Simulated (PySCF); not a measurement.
AlFH4O, neutral, multiplicity 1. Atoms are numbered in the order given.

```xyz
7

Al     0.4728    -0.5418    -0.0597
H      1.0595    -0.9208     1.3718
H      1.3116    -0.7042    -1.3918
F     -1.1934    -0.6840    -0.2329
O      0.2914     1.4359     0.2113
H     -0.6540     1.6118     0.1072
H      0.5457     1.7255     1.0947
```

Geometry optimised at PBE0-D3(BJ)/def2-TZVP.

Method: TDA-CAM-B3LYP/def2-SVPD run with PySCF.

Vertical excitations. 

Computed excitation energies, oscillator strengths and character:
| state | energy (eV) | λ (nm) | f | main pairs |
|---|---|---|---|---|
| S1 | 6.32 | 196 | 0.009 | HOMO→LUMO 87 % |
| S2 | 7.15 | 173 | 0.007 | HOMO→LUMO+1 73 % |
| S3 | 8.00 | 155 | 0.005 | HOMO→LUMO+2 65 %, HOMO→LUMO+3 15 % |
| S4 | 8.23 | 151 | 0.187 | HOMO−1→LUMO 88 % |
| S5 | 8.35 | 149 | 0.367 | HOMO→LUMO+3 57 %, HOMO→LUMO+2 23 %, HOMO→LUMO+4 13 % |
| S6 | 8.67 | 143 | 0.007 | HOMO→LUMO+4 72 %, HOMO→LUMO+3 12 % |
| S7 | 9.04 | 137 | 0.040 | HOMO−2→LUMO 55 %, HOMO−1→LUMO+1 27 % |
| S8 | 9.30 | 133 | 0.166 | HOMO−1→LUMO+1 37 %, HOMO−3→LUMO 18 %, HOMO→LUMO+5 15 %, HOMO−2→LUMO 14 % |
| S9 | 9.37 | 132 | 0.074 | HOMO→LUMO+5 54 %, HOMO→LUMO+6 18 %, HOMO−1→LUMO+1 12 % |
| S10 | 9.53 | 130 | 0.075 | HOMO−3→LUMO 72 % |
| T1 | 6.01 | 206 | 0 | HOMO→LUMO 70 %, HOMO→LUMO+1 20 % |
| T2 | 6.73 | 184 | 0 | HOMO→LUMO+1 57 %, HOMO→LUMO 19 % |
| T3 | 7.21 | 172 | 0 | HOMO→LUMO+3 58 %, HOMO→LUMO+4 14 % |
| T4 | 7.56 | 164 | 0 | HOMO−1→LUMO 53 %, HOMO−1→LUMO+1 15 % |
Triplets are in the Tamm–Dancoff approximation.
